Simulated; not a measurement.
# Worked example: C3H2ClF3 + C2H5Cl → C3H3F3 + C2H4Cl2

Species: C3H2ClF3 `F/C(Cl)=C\C(F)F`, singlet; C2H5Cl (chloroethane) `CCCl`, singlet; C3H3F3 `F/C=C/C(F)F`, singlet; C2H4Cl2 (1,2-dichloroethane) `ClCCCl`, singlet. The partners trade Cl for H; both sit on C, so the bond types are kept.

Shapes, held fixed at every level: PBE0-D4/def2-TZVP. Flexible molecules stand in one conformer, not always the lowest. Programs: an electronic-structure code. The zero-point and thermal change to 298 K, harmonic and unscaled (PBE0-D4/def2-TZVP), is +1.4 kJ/mol.

At CCSD(T)/CBS estimate; 1 Eh = 2625.50 kJ/mol:

| species | energy (Eh) |
| --- | --- |
| C3H2ClF3 | -874.473241 |
| C2H5Cl | -538.896553 |
| C3H3F3 | -415.299309 |
| C2H4Cl2 | -998.069138 |

Problem. Work out ΔH(298 K) of the reaction at this level.

Solution. 
1. Products less reactants: (-415.299309) + (-998.069138) − [(-874.473241) + (-538.896553)] = 0.001347 Eh = +3.5 kJ/mol.
2. With the thermal change: +3.5 + (+1.4) = +4.9 kJ/mol.

Other levels give -2.8 (HF/def2-TZVPP) to +16.8 kJ/mol (PBE-D4/def2-TZVPP). No measured value is set beside it here. The CBS estimate extrapolates MP2 from def2-TZVPP and def2-QZVPP and adds CCSD(T) − MP2 in the triple-zeta set, cores frozen.

Timing: 24 of the runs behind this (inputs of 8 to 9 atoms) took 1.1 s to 5.4 min of wall time each (median 3.4 s), on 2 to 4 threads of Arm Neoverse V1 or Arm Neoverse V2 (where recorded). Some hosts were shared with other jobs. The program was a development build.
